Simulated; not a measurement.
## Two structures, one formula

The two ends of one reaction step of CH$_{5}$AlF$_{2}$O, singlet (PBE0-D4/def2-TZVP).

A:

```xyz
10
angstrom
Al -0.6785 0.0235 -0.4941
O 1.0533 0.6469 -1.2283
F -0.6974 -1.2569 -1.5714
F -1.6851 1.2768 -0.8987
H 1.7937 0.7554 -0.6228
C -0.3188 -0.3129 1.3858
H 1.3108 0.0211 -1.9180
H -0.0076 0.5925 1.9168
H -1.2211 -0.6706 1.8910
H 0.4506 -1.0757 1.5397
```

B:

| atom | x (Å) | y (Å) | z (Å) |
| --- | --- | --- | --- |
| Al1 | -0.5079 | 0.1738 | -1.1141 |
| O2 | 0.9985 | 0.5726 | -1.7538 |
| F3 | -1.1487 | -1.3270 | -1.3373 |
| F4 | -1.5101 | 1.3869 | -0.6519 |
| H5 | 0.8087 | 0.3615 | 0.7207 |
| C6 | 0.1151 | -0.1417 | 1.4079 |
| H7 | 1.5409 | -0.0497 | -2.2341 |
| H8 | -0.4584 | 0.6048 | 1.9509 |
| H9 | -0.5728 | -0.8502 | 0.9289 |
| H10 | 0.7347 | -0.7308 | 2.0827 |

Basis: def2-TZVPP; cores frozen in the correlated methods. B3LYP uses VWN-RPA correlation.

Problem. Which structure is lower at CCSD(T), and by how much? (To be estimated.)

Solution. By the calculation: B, by 43.7 kJ/mol (electronic energy, against the other). By their contacts, A is CH₅AlF₂O ([CH3][Al]([OH2])([F])[F]) and B is a complex of AlHOF₂ ([OH][Al]([F])[F]) + CH₄.

All methods give the same order:

```csv
method,E(B) − E(A) (kJ/mol)
SPW92,-32.8
PBE-D4,-41.1
BLYP-D4,-49.4
r2SCAN-D4,-45.1
B97M-V,-43.8
PBE0-D4,-38.0
B3LYP-D4,-46.0
r2SCAN0-D4,-41.7
BHLYP-D4,-43.6
CAM-B3LYP-D4,-43.6
wB97X-V,-42.0
wB97M-V,-40.9
B2PLYP,-46.8
PBE-QIDH,-40.0
RPA on PBE,-44.1
HF,-46.2
MP2,-46.8
CCSD,-43.7
CCSD(T),-43.7
```

The T1 diagnostic stays at or below 0.012.

Labels in which every atom is bracketed show which atoms are joined, not bond orders.

For scale, one of the runs: CCSD(T)/def2-TZVPP, 236 basis functions, launched by `dft run in.yaml --threads 4 --pin off --events-out ev --progress --plain --max-ram 9574MiB`. The run took 3.9 min on 4 CPU threads of an AMD EPYC (shared host), with 4.6 GiB of host memory at its peak.
